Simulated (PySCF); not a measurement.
**How many f electrons in CmC?**

Unrestricted PBE0; Cm ANO-RCC-VDZP, C ANO-RCC-VDZP; spin-free X2C with a Gaussian nucleus (PySCF 2.14). The search starts from ions with several 5f fillings and holds each by maximum overlap.

The lowest solution of each spin and filling, followed along the bond (rough minima from three points):

```csv
2Ms+1,5f population,⟨S²⟩ at the start,R at minimum (Å),Te (eV)
11,7.10,30.02,2.06,0.00
7,7.19,13.78,2.03,0.00
9,7.16,20.78,2.05,0.25
9,7.76,20.02,2.07,2.50
```

Solutions at the starting distance of 2.042 Å, counted from the lowest; the search is not exhaustive:

```
2Ms+1  5f population  E (eV)   ⟨S²⟩  ⟨Lz²⟩  μ (D)
   11           7.10    0.00  30.02    1.0  -4.75
    7           7.19    0.00  13.78    1.0  -4.50
    9           7.16    0.25  20.78    1.0  -4.41
   11           7.15    0.39  30.01    0.0  -4.60
    7           7.20    0.47  13.83    0.0  -4.35
    9           7.17    0.72  20.89    2.0  -4.48
    7           7.18    0.80  13.08    0.0  -6.57
    9           7.13    1.49  20.98    0.0  -2.56
   11           7.06    1.72  30.02    5.0  -5.58
   11           7.05    1.84  30.32    4.0  -3.57
    9           7.76    2.51  20.02    5.0  -5.07
```

Partly filled real f orbitals mix terms, so no term symbols are given. A positive dipole means Cm(−)C(+).

Spin–orbit coupling is left out, which matters for elements this heavy, above all for dissociation energies. With d or f electrons several states lie close, and the lowest PBE0 determinant need not be the measured ground state.

A run of the PySCF calculation behind this (2 atoms in its input) took 6.9 min on 2 threads of Intel Xeon Platinum 8375C (Ice Lake). The host was shared with other jobs, which can slow a run.
